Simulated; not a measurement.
Consider the ligand exchange at a Ga–C bond: `B[CH2][Ga]([CH3])[F]` + CH₃OH → `C[O][Ga]([CH3])[F]` + `BC`.

Gas-phase electronic energies from the program, PBE0-D4/def2-TZVP geometries. CCSD(T)/CBS is the MP2 limit (def2-TZVPP, def2-QZVPP) plus CCSD(T) − MP2 in def2-TZVPP, frozen cores. This one scheme is used for every species. DFT in def2-TZVPP. For Ga outer-core shells are correlated without core-valence functions, which leaves a few kJ/mol of doubt a bond. Scalar relativity is left out up to krypton. One conformer a species, not always the lowest.

CCSD(T)/CBS gives -6.3 kcal/mol.

**Question.** Another level gave -7.7 kcal/mol. Which?
A. CCSD/def2-TZVPP
B. HF/def2-TZVPP
C. PBE0-D4/def2-TZVPP
D. ωB97M-V/def2-TZVPP

**Answer.** A. CCSD/def2-TZVPP -7.7, PBE0-D4 -5.4, ωB97M-V -6.6, HF/def2-TZVPP -11.4 kcal/mol.

Largest T1 diagnostic among the species: 0.014.

In def2-TZVPP, CCSD(T) changes the Hartree–Fock value by +4.2 kcal/mol (the triples alone add +0.5 kcal/mol) and MP2 changes it by +4.4 kcal/mol.

CCSD(T)/CBS has its own doubt, a few kJ/mol and more with outer-core shells, so smaller differences from it don't rank the levels.

Wall-clock times of runs on species here: CCSD(T)/def2-QZVPP single point (2 runs), 6.5 to 87 s each. They ran on 2 threads (processor not recorded), plus one NVIDIA H100 GPU for one of the runs. Some shared GPUs; development build.
